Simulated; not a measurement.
Consider the ligand exchange at a Ge–Se bond: `[CH3][GeH2][Se]C` + `N=CO` → `[CH3][GeH2]/[N]=C\O` + `C[SeH]`.

Isolated molecules relaxed with PBE0-D4/def2-TZVP; ΔE leaves out vibrations. CBS: MP2 limit from def2 TZ/QZ plus the TZ coupled-cluster correction, frozen cores. This one scheme is used for every species. Functionals use def2-TZVPP. B3LYP here is the variant with VWN-RPA as its local correlation; programs differ in this. For Ge, Se outer-core shells are correlated without core-valence functions, which leaves a few kJ/mol of doubt a bond. Scalar relativity is left out up to krypton. Each species was taken in one conformer, which may not be the lowest.

```
             level  ΔE (kJ/mol)  difference from CCSD(T)/CBS
            PBE-D4         65.0                          2.1
         r2SCAN-D4         63.0                          0.1
           PBE0-D4         67.3                          4.4
          B3LYP-D4         63.3                          0.4
           ωB97X-V         61.1                         -1.8
           ωB97M-V         63.3                          0.4
            B2PLYP         59.9                         -3.0
               PBE         63.5                          0.6
            r2SCAN         62.7                         -0.2
              PBE0         65.8                          2.9
             B3LYP         60.8                         -2.1
     HF/def2-TZVPP         62.2                         -0.7
    MP2/def2-TZVPP         61.3                         -1.6
SCS-MP2/def2-TZVPP         58.6                         -4.3
   CCSD/def2-TZVPP         59.9                         -3.0
CCSD(T)/def2-TZVPP         58.9                         -4.0
     HF/def2-QZVPP         61.4                         -1.5
    MP2/def2-QZVPP         63.3                          0.4
SCS-MP2/def2-QZVPP         60.3                         -2.6
      HF/CBS(def2)         61.3                         -1.6
     MP2/CBS(def2)         65.3                          2.4
    CCSD/CBS(def2)         63.9                          1.0
       CCSD(T)/CBS         62.9                            0
```

Largest T1 diagnostic among the species: 0.014.

CCSD(T)/CBS has its own doubt, a few kJ/mol and more with outer-core shells, so smaller differences from it don't rank the levels.

Wall-clock times of runs on species here (6 to 12 atoms): PBE-D4/def2-TZVPP single point (4 runs), 0.9 to 5.5 s each on 2 to 4 threads; B3LYP-D4/def2-TZVPP single point (4 runs), 1.1 to 13 s each on 2 to 4 threads; B97M-V/def2-TZVPP single point (3 runs), 3.3 to 19 s each on 2 threads; wB97M-V/def2-TZVPP single point (4 runs), 3.4 to 26 s each on 2 to 4 threads; PBE0-D4/def2-TZVP relaxation (4 runs), 8 to 59 s each on 2 to 4 threads; CCSD(T)/def2-QZVPP single point, 9.2 min on 2 threads. They ran on Arm Neoverse V1 or Arm Neoverse V2 (where recorded). Some hosts were shared, and the program was a development build.
